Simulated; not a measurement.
The numbers below are computed, except where a source is named.
All-electron atom: Er II in [Xe] 4f12 6s1.

Level of theory: Dirac Kohn-Sham, exchange-only PBE, spin-unpolarised, spherical densities, finite nucleus; open shells fill j = l - 1/2 first; Fermi nuclear charge, rms radius 5.2516 fm (a radial shooting solver on a logarithmic mesh with Libxc functionals).

Energy parts (eV):
total: -356312.86
kinetic: 393300.79
electron-nucleus: -881324.76
Hartree: 139198.13
exchange: -7487.01

Orbitals (lengths in bohr, moments of r in powers of bohr):
| orbital | occ. | eigenvalue (eV) | <r> | <r^2> | <1/r> |
|---|---|---|---|---|---|
| 1s1/2 | 2 | -57300.91 | 0.02037 | 0.0005680 | 77.54 |
| 2s1/2 | 2 | -9625.733 | 0.08590 | 0.008776 | 18.65 |
| 2p1/2 | 2 | -9169.759 | 0.07147 | 0.006329 | 18.63 |
| 2p3/2 | 4 | -8252.830 | 0.07874 | 0.007548 | 16.15 |
| 3s1/2 | 2 | -2160.634 | 0.2249 | 0.05795 | 6.825 |
| 3p1/2 | 2 | -1960.303 | 0.2146 | 0.05362 | 6.742 |
| 3p3/2 | 4 | -1767.734 | 0.2283 | 0.06047 | 6.110 |
| 3d3/2 | 4 | -1424.707 | 0.2012 | 0.04763 | 5.995 |
| 3d5/2 | 6 | -1382.615 | 0.2055 | 0.04953 | 5.841 |
| 4s1/2 | 2 | -430.3520 | 0.5081 | 0.2918 | 2.855 |
| 4p1/2 | 2 | -350.2697 | 0.5172 | 0.3047 | 2.746 |
| 4p3/2 | 4 | -306.9233 | 0.5487 | 0.3428 | 2.527 |
| 4d3/2 | 4 | -175.0568 | 0.5774 | 0.3875 | 2.306 |
| 4d5/2 | 6 | -167.1811 | 0.5886 | 0.4026 | 2.252 |
| 4f5/2 | 6 | -9.1155 | 0.8204 | 0.9349 | 1.657 |
| 4f7/2 | 6 | -8.0351 | 0.8434 | 1.003 | 1.626 |
| 5s1/2 | 2 | -57.2248 | 1.255 | 1.776 | 1.064 |
| 5p1/2 | 2 | -35.6917 | 1.421 | 2.302 | 0.9292 |
| 5p3/2 | 4 | -30.3527 | 1.535 | 2.692 | 0.8503 |
| 6s1/2 | 1 | -8.5727 | 3.693 | 15.42 | 0.3403 |

The highest occupied level is 4f7/2 at -8.035 eV. The electron density at the nucleus is 8.728e+05 e/bohr^3. The density falls to 0.001 e/bohr^3 at r = 4.40 bohr. Summed over all electrons, <r^2> = 53.51 bohr^2, which gives a Langevin (diamagnetic) susceptibility term of -42.4 x 10^-6 cm^3/mol. For comparison, the ionisation energy in NIST's Atomic Spectra Database is 11.92 eV (semi-empirical). In exact Kohn-Sham theory the highest level is minus the ionisation energy, but local and semilocal functionals leave it too shallow, through self-interaction and a potential that decays too fast; potentials with the right tail come closer.

Beside tabulated values, note that spin-unpolarised runs miss the spin-polarisation part of the exchange energy of open shells.

Timing: the calculation behind this needed 0.16 s on one thread (processor not recorded).
